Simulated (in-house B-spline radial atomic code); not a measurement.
**The polonium ion Po⁶⁺: [Kr] 4d10 4f14 5s2 5p5 5d10 7d1 (an excited or competing configuration)**

Method: Dirac-Hartree-Fock, average of configuration, Fermi nucleus of rms radius 5.5628 fm. Calculated with an all-electron radial atomic-structure program (B-spline basis).

Z_r = [3n² - l(l+1)]/(2<r>); Z_e = n√(-2ε); the last column is Slater's effective charge. Values are occupation-weighted means over j. An effective charge above Z reflects the relativistic contraction of the inner shells.

| shell | electrons | ε (eV) | <r> (bohr) | Z_r | Z_e | Slater |
| --- | --- | --- | --- | --- | --- | --- |
| 1s | 2 | -93827 | 0.01554 | 96.53 | 83.04 | 83.70 |
| 2s | 2 | -17160 | 0.06464 | 92.82 | 71.03 | 79.85 |
| 2p | 6 | -14829 | 0.05907 | 84.64 | 66.03 | 79.85 |
| 3s | 2 | -4305.1 | 0.1679 | 80.42 | 53.36 | 72.75 |
| 3p | 6 | -3620.9 | 0.1697 | 73.65 | 48.94 | 72.75 |
| 3d | 10 | -2861.8 | 0.1552 | 67.65 | 43.51 | 62.85 |
| 4s | 2 | -1108.5 | 0.3697 | 64.91 | 36.10 | 56.25 |
| 4p | 6 | -877.82 | 0.393 | 58.53 | 32.13 | 56.25 |
| 4d | 10 | -592.93 | 0.4128 | 50.88 | 26.41 | 44.85 |
| 4f | 14 | -287.87 | 0.4268 | 42.17 | 18.40 | 33.45 |
| 5s | 2 | -279.12 | 0.8134 | 46.10 | 22.65 | 26.70 |
| 5p | 5 | -211.52 | 0.9082 | 40.19 | 19.71 | 26.70 |
| 5d | 10 | -122.96 | 1.105 | 31.23 | 15.03 | 13.85 |
| 7d | 1 | -29.259 | 4.56 | 15.46 | 10.27 | 7.00 |

The least bound orbital is 7d5/2 at -29.13 eV, and it is also the most diffuse (<r> = 4.582 bohr). The part-filled 5p shell lies below the filled 5d shell in orbital energy.

Spin-orbit splittings of the orbital energies (j = l + 1/2 above j = l - 1/2 when positive): 2p 2460 eV, 3p 559.5 eV, 3d 117.1 eV, 4p 140.7 eV, 4d 26.52 eV, 4f 6.159 eV, 5p 28.46 eV, 5d 4.018 eV, 7d 0.3232 eV.

For the 1s electron the small component carries 10.3 % of the norm, the zero-frequency Breit interaction raises the level by 372.7 eV, self-energy by 244.5 eV, and vacuum polarisation lowers it by 53.78 eV.

The calculation behind this took 1.4 s (wall time) on one thread (processor not recorded).
